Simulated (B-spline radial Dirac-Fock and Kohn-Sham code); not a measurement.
# EELS cross sections of the Lr N6 (4f5/2) edge

System: the free lawrencium atom, configuration [Rn] 5f14 7s2 7p1. Calculated with a radial finite-basis atomic code, using the first Born approximation with generalised oscillator strengths from a Dirac-Hartree-Slater potential (longitudinal and transverse terms; continuum final states only, so no white lines or fine structure). The edge is taken at 691.9 eV (orbital energy of the model).

Generalised oscillator strength df/dE of the whole subshell in 10⁻³ per eV, against momentum transfer:

```csv
q (1/a₀),1 eV above,6 eV above,20 eV above,150 eV above
0.0400,0.311,0.349,0.351,13.3
0.0695,0.311,0.350,0.351,13.3
0.121,0.311,0.350,0.352,13.2
0.210,0.310,0.350,0.355,13.2
0.365,0.309,0.352,0.363,13.2
0.634,0.306,0.356,0.387,13.0
1.10,0.297,0.368,0.451,12.4
1.91,0.268,0.391,0.610,10.8
3.33,0.185,0.393,0.854,7.35
5.78,0.0905,0.279,0.758,2.87
10.0,0.104,0.149,0.243,0.526
17.5,0.0199,0.0246,0.0357,0.0719
30.3,0.00171,0.00241,0.00393,0.00618
```

As q goes to zero the values tend to the optical oscillator strength. At 150 eV above the edge the largest value on this grid is at q = 0.0400 per a₀; a free electron at rest would take up the loss of 842 eV at q = 7.87 per a₀, where the Bethe ridge forms once the loss is well above the edge energy.
